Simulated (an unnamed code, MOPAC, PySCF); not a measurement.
Molecule: TlI, charge 0, multiplicity 1. SMILES: [I][Tl]
Geometry from a B3LYP-D3(BJ)/def2-TZVP (unnamed code) optimisation:
```xyz
2

Tl     0.0000     0.0000    -1.1376
I      0.0000     0.0000     1.7386
```

Wanted: vertical ionisation energy to the doublet, in eV. Set-up: spin-orbit terms left out; def2 sets with scalar-relativistic core potentials past Kr; LANL2DZ with its own core potentials from Na on; each state is the SCF solution reached for its charge and spin; UHF or UKS for open shells. First-principles rows: single points at B3LYP-D3(BJ) geometries (unnamed code). Semi-empirical rows: differences of heats of formation at the shared geometry for vertical values.

| species | coefficient | E at B3LYP/LANL2DZ (unnamed code), Eh | E at M06-2X/def2-TZVPD (PySCF), Eh | heat of formation at PM3 (MOPAC), kcal/mol |
|---|---|---|---|---|
| charge 1, doublet | +1 | -62.75370 | -469.79824 | 212.00 |
| charge 0, singlet | -1 | -63.07439 | -470.11840 | -9.72 |

 1 Eh = 27.2114 eV and 1 eV = 23.0605 kcal/mol.

Q: Compute it at each level from the table.

A: 
- B3LYP/LANL2DZ: the sum of coefficient times E is 0.32069 Eh, or 8.726 eV. Result: 8.73 eV.
- M06-2X/def2-TZVPD: the sum of coefficient times E is 0.32016 Eh, or 8.712 eV. Result: 8.71 eV.
- PM3: the sum of coefficient times heat of formation is 221.72 kcal/mol, or 9.61 eV.
